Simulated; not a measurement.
Species: Am VIII. Configuration: [Rn] 5f(5/2: 2, 7/2: 0) (not the ground configuration).

Calculated with a radial shooting solver on a logarithmic mesh with Libxc functionals: Dirac Kohn-Sham, PBE, spin-unpolarised, spherical densities, finite nucleus; Fermi nuclear charge, rms radius 5.9048 fm.

Energy parts (hartree):
part                       energy
total                 -30485.5858
kinetic                37952.2525
electron-nucleus      -78919.7634
Hartree                10986.0542
exchange-correlation    -504.1292

Orbitals (lengths in bohr, moments of r in powers of bohr; r(90%) holds 90 % of the orbital's charge):
orbital  occ.  eigenvalue (hartree)       <r^4>  r(90%)
1s1/2       2             -4600.284   1.653e-07  0.0242
2s1/2       2             -872.9102  0.00002204  0.0853
2p1/2       2             -843.8410  0.00001245  0.0737
2p3/2       4             -678.7010  0.00002484  0.0878
3s1/2       2             -225.5209   0.0007824   0.207
3p1/2       2             -212.0371   0.0006581   0.199
3p3/2       4             -173.6672    0.001087   0.226
3d3/2       4             -152.1546   0.0006824   0.201
3d5/2       6             -144.5117   0.0007864   0.209
4s1/2       2             -61.36056     0.01560   0.435
4p1/2       2             -55.17620     0.01572   0.437
4p3/2       4             -45.00307     0.02469   0.489
4d3/2       4             -35.12520     0.02540   0.494
4d5/2       6             -33.27309     0.02871   0.510
4f5/2       6             -20.27992     0.02881   0.511
4f7/2       8             -19.78333     0.03055   0.519
5s1/2       2             -16.70863      0.2656   0.880
5p1/2       2             -14.23024      0.3114   0.918
5p3/2       4             -11.69488      0.4858    1.03
5d3/2       4              -8.01695      0.7516    1.15
5d5/2       6              -7.62801      0.8508    1.18
5f5/2       2              -3.58176       2.814    1.61
5f7/2       0              -3.51940       2.990    1.63
6s1/2       2              -5.16407       4.715    1.81
6p1/2       2              -4.34113       6.449    1.96
6p3/2       4              -3.78644       9.845    2.18

The highest occupied level is 5f5/2 at -97.465 eV. The density falls to 0.001 e/bohr^3 at r = 3.00 bohr. Summed over all electrons, <r^2> = 37.35 bohr^2, which gives a Langevin (diamagnetic) susceptibility term of -29.6 x 10^-6 cm^3/mol.

Run time: the calculation behind this took 0.24 s of wall time on one thread (processor not recorded).
